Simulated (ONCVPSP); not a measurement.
PBE ONCV dataset for Tm, scalar-relativistic all-electron reference.

- Element: Tm (Z = 69)
- Generator: ONCVPSP 4.0.1
- Type: optimised norm-conserving Vanderbilt (ONCV)
- Functional: PBE
- Relativity: scalar-relativistic
- Frozen core: [Kr] 4d10
- Valence charge: 23
- Reference configuration: 4f13 5s2 5p6 6s1.5 6p0.5
- Partial waves: 5s+6s: rc 2.35 bohr, ncon 4, nbas 7, qcut 4.1 1/bohr, 2 projectors; 5p+6p: rc 2.45 bohr, ncon 4, nbas 7, qcut 6.6 1/bohr, 2 projectors; d scattering state at 0.03 Ha: rc 2.10 bohr, ncon 3, nbas 7, qcut 5.1 1/bohr, 2 projectors, debl 0.4 Ha; 4f: rc 1.30 bohr, ncon 4, nbas 8, qcut 13.4 1/bohr, 2 projectors, debl 1.6 Ha
- Local potential: polynomial inside 1.00 bohr (lpopt 5, dvloc0 0 Ha)
- Core correction: none

In the d channel the program set the typed energies aside and used 0.050, 0.450 Ha.

All-electron outer shells of the reference configuration (PBE, scalar-relativistic, ld1.x):

```
shell  level (eV)  outermost node (bohr)  outermost maximum (bohr)
   4d     -172.40                   0.24                      0.50
   5s      -54.20                   0.59                      1.10
   5p      -27.72                   0.63                      1.26
   6s       -4.34                   1.49                      3.29
   4f       -3.89                      –                      0.50
   6p       -1.48                   1.83                      4.61
```

What the tests gave:

* Cutoffs needed: 77 Ha and 86 Ha (the cutoffs (Ha) at which the residual kinetic energy of the hardest occupied pseudo-wave falls to 1 and 0.1 mHa per electron)
* Ghost test: ghosts flagged at negative energy: s at -69.2 eV; GHOST(+) flagged for p at 93.1 eV; a true bound ghost makes a file unfit for plane-wave use
* Configuration tests: tests left out (the all-electron energies of this program are off by 10 to 40 meV for near-neutral 4f atoms)

Generation and tests took about 5.1 s on one core of a shared server CPU.
